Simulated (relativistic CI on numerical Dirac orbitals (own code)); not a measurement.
## Electric-dipole lines of Cn CV

Computed by Dirac-Coulomb-Breit CI, KLI orbitals optimised for each configuration, model QED, unscaled Slater integrals (own radial code, finite nucleus).

Configuration list (outside the closed core 1s2): 2s²2p⁴, 2s2p⁵, 2p⁶, 2s²2p³3s, 2s²2p³3p, 2s²2p³3d, 2p⁵3s, 2s2p⁴3s, 2p⁵3p, 2p⁵3d, 2s²2p³4s, 2s2p⁴3p, 2s²2p³4p, 2s²2p²3s², 2s²2p³4d, 2s²2p³4f, 2s2p⁴3d, 2s²2p²3s3p, 2s²2p³5s, 2s²2p²3s3d, 2s²2p³5p, 2s²2p²3p², 2s²2p³5d, 2s²2p³5f, 2s²2p³5g, 2s²2p²3p3d, 2s²2p²3d², 2s2p³3s², 2s2p⁴4s, 2s2p⁴4p, 2s2p³3s3p, 2s2p⁴4d, 2s2p⁴4f, 2s2p³3s3d, 2s2p³3p², 2s2p³3p3d. Levels of other configurations are missing.

```tsv
λ vac (Å)	Lower	Upper	A (s⁻¹)	log gf	S velocity/length
0.3694	2s²2p⁴ ³P2 [1]	2s²2p³3d ³P°1 [96]	1.16e+16	-0.15	1.00
0.3695	2s²2p⁴ ³P2 [1]	2s²2p³3d ³D°2 [95]	1.12e+16	0.06	1.00
0.3696	2s²2p⁴ ³P2 [1]	2s²2p³3d ³F°3 [94]	1.04e+16	0.17	1.00
0.4073	2s²2p⁴ ³P2 [1]	2s²2p³4d ³D°3 [53]	4.26e+15	-0.13	0.99
0.5344	2s²2p³3s ¹P°1 [8]	2s²2p²3s3d ³D2 [287]	7.43e+15	0.20	1.00
0.5347	2s²2p³3s ³P°2 [7]	2s²2p²3s3d ³D3 [282]	8.22e+15	0.39	1.00
0.5348	2s²2p³3p ³D2 [9]	2s²2p²3p3d ³F°3 [305]	8.20e+15	0.39	1.00
0.5351	2s²2p³3p ³P1 [10]	2s²2p²3p3d ³P°2 [303]	7.38e+15	0.20	1.00
0.5352	2s²2p⁴ ³P1 [3]	2s²2p³3d ³P°2 [152]	4.46e+15	-0.02	1.00
0.5354	2s²2p⁴ ¹D2 [4]	2s²2p³3d ³F°3 [151]	5.05e+15	0.18	1.00
0.5359	2s2p⁵ ³P°2 [5]	2s2p⁴3d ³D3 [167]	6.06e+15	0.26	0.99
0.5370	2s²2p⁴ ¹D2 [4]	2s²2p³3d ³P°2 [149]	6.98e+15	0.18	1.00
0.5371	2s²2p⁴ ³P1 [3]	2s²2p³3d ³S°1 [147]	8.16e+15	0.02	1.00
0.5371	2s²2p⁴ ³P1 [3]	2s²2p³3d ³D°2 [146]	6.75e+15	0.16	1.00
0.5372	2s²2p⁴ ¹D2 [4]	2s²2p³3d ¹F°3 [148]	1.03e+16	0.50	1.00
0.5380	2s²2p⁴ ³P2 [1]	2s²2p³3d ³D°3 [23]	1.30e+16	0.60	1.00
0.5385	2s²2p⁴ ³P2 [1]	2s²2p³3d ³D°2 [21]	5.75e+15	0.10	1.00
0.5387	2s2p⁵ ¹P°1 [6]	2s2p⁴3d ¹D2 [170]	1.22e+16	0.42	0.99
0.5392	2s2p⁵ ¹P°1 [6]	2s2p⁴3d ¹P1 [169]	8.57e+15	0.05	0.99
0.5394	2s2p⁵ ³P°2 [5]	2s2p⁴3d ³P2 [164]	1.05e+16	0.36	0.99
0.5399	2s2p⁵ ³P°2 [5]	2s2p⁴3d ³D3 [162]	7.72e+15	0.37	1.00
0.5402	2s²2p⁴ ¹S0 [2]	2s²2p³3d ¹P°1 [24]	8.04e+15	0.02	1.00
1.0312	2s²2p⁴ ³P2 [1]	2s2p⁵ ¹P°1 [6]	1.62e+15	-0.11	1.00
1.0328	2s²2p³3s ³P°2 [7]	2s2p⁴3s ³P2 [69]	1.52e+15	0.09	1.03
1.0350	2s²2p³3p ³D3 [11]	2s2p⁴3p ³D°3 [141]	1.41e+15	0.20	1.02
1.0358	2s²2p³3p ³D2 [9]	2s2p⁴3p ³D°2 [73]	1.69e+15	0.13	1.02
1.0455	2s²2p⁴ ³P2 [1]	2s2p⁵ ³P°2 [5]	9.33e+14	-0.12	1.01
1.5051	2s²2p³3p ³D3 [11]	2s²2p³4d ³F°4 [51]	8.31e+14	0.40	1.00
1.5352	2s²2p³3d ³D°2 [16]	2s²2p³4f ³F3 [55]	1.36e+15	0.53	1.00
1.5365	2s²2p³3d ³F°3 [17]	2s²2p³4f ³G4 [56]	1.69e+15	0.73	1.00
1.6356	2s²2p³3d ³F°4 [20]	2s²2p³4f ³G5 [62]	1.68e+15	0.87	1.00
1.6400	2s²2p³3d ³D°2 [21]	2s²2p³4f ³F3 [63]	1.36e+15	0.58	1.00
1.6450	2s²2p³3d ³D°3 [23]	2s²2p³4f ³F4 [61]	1.49e+15	0.74	1.00
1.6492	2s²2p³3d ¹P°1 [24]	2s²2p³4f ¹D2 [64]	1.32e+15	0.43	0.99
3.3059	2s²2p³4d ³F°3 [45]	2s²2p³5f ³G4 [112]	2.96e+14	0.64	1.00
3.4931	2s²2p³4d ³F°4 [51]	2s²2p³5f ³G5 [118]	3.13e+14	0.80	1.00
3.5258	2s²2p³4f ³F3 [55]	2s²2p³5g ³G°4 [120]	4.60e+14	0.89	1.00
3.5280	2s²2p³4f ³G4 [56]	2s²2p³5g ³H°5 [121]	5.14e+14	1.02	1.00
3.5289	2s²2p³4f ³F2 [57]	2s²2p³5g ³G°3 [122]	4.20e+14	0.74	1.00
3.6004	2s²2p³3s ³P°2 [7]	2s²2p³3p ³D3 [11]	1.48e+14	0.30	1.02
3.6139	2s²2p³4f ³F4 [61]	2s²2p³5g ³G°5 [126]	4.82e+14	1.02	1.00
3.6142	2s²2p³4f ³G5 [62]	2s²2p³5g ³H°6 [128]	5.16e+14	1.12	1.00
3.6149	2s²2p³4f ³F3 [63]	2s²2p³5g ³G°4 [127]	4.59e+14	0.91	1.00
3.6204	2s²2p³4f ¹D2 [64]	2s²2p³5g ¹F°3 [129]	4.59e+14	0.80	1.00
3.6209	2s²2p³3p ³D2 [9]	2s²2p³3d ³F°3 [17]	1.07e+14	0.17	1.00
```

Terms are leading LS components. Brackets give the number of a level in order of energy, since labels repeat. The list gives strong lines, with weight on those to low levels, among the lowest 346 of 1883 levels, so that lines to higher ones, which can be the strongest, are missing. Levels whose partners in the same complex of configurations lie outside the list can be far off, and so can their lines. Rates are taken at the computed energies, electric ones in the length gauge. A velocity-to-length ratio far from 1 marks an uncertain rate.

At this charge energies of transitions that change n are usually good to better than 1 %, and those within a shell (Δn = 0) to a few per cent.

LS names give the leading component of a level, which can be under half, so a name can repeat, a term be missing and a line seem to break the LS rules.

Timing: the calculation behind this took 4.5 s on one thread (processor not recorded).
